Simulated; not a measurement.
These are the eigenvalues of the occupied orbitals of an atom or ion with whole-number occupations (hartree). Calculated with a radial shooting solver on a logarithmic mesh with Libxc functionals: Dirac Kohn-Sham, PBE, spin-unpolarised, spherical densities, point nucleus.

1s1/2: -6255.288
2s1/2: -1244.607
2p1/2: -1204.134
2p3/2: -894.6867
3s1/2: -330.0284
3p1/2: -311.9990
3p3/2: -237.9255
3d3/2: -211.8761
3d5/2: -198.5672
4s1/2: -92.83774
4p1/2: -84.44582
4p3/2: -63.73740
4d3/2: -51.24967
4d5/2: -47.76482
4f5/2: -31.33056
4f7/2: -30.32608
5s1/2: -24.10002
5p1/2: -20.51920
5p3/2: -14.82884
5d3/2: -9.77817
5d5/2: -8.95800
6s1/2: -5.35203
6p1/2: -4.16876
5f5/2: -3.16798
6p3/2: -3.09944
5f7/2: -3.01662
6d3/2: -1.76934
7p1/2: -1.31604

Which element is it, and in what charge state? The configuration may be excited. Open shells, if any, fill j = l - 1/2 first.

Answer. Z = 107, bohrium, charge +4: Bh4+ in [Rn] 5f14 6d1 7p2. The list shows which subshells hold electrons but not how many an open one holds; the 1s level, -6255.3 hartree, gives Z - s = 111.9 by -(Z - s)^2/2, which with screening and relativity narrows Z to a few neighbours, and the depths of the outer levels then fix element, charge and occupations together.

Cost: the calculation behind this needed 0.34 s on one thread of Arm Neoverse N1. The host was shared with other jobs.
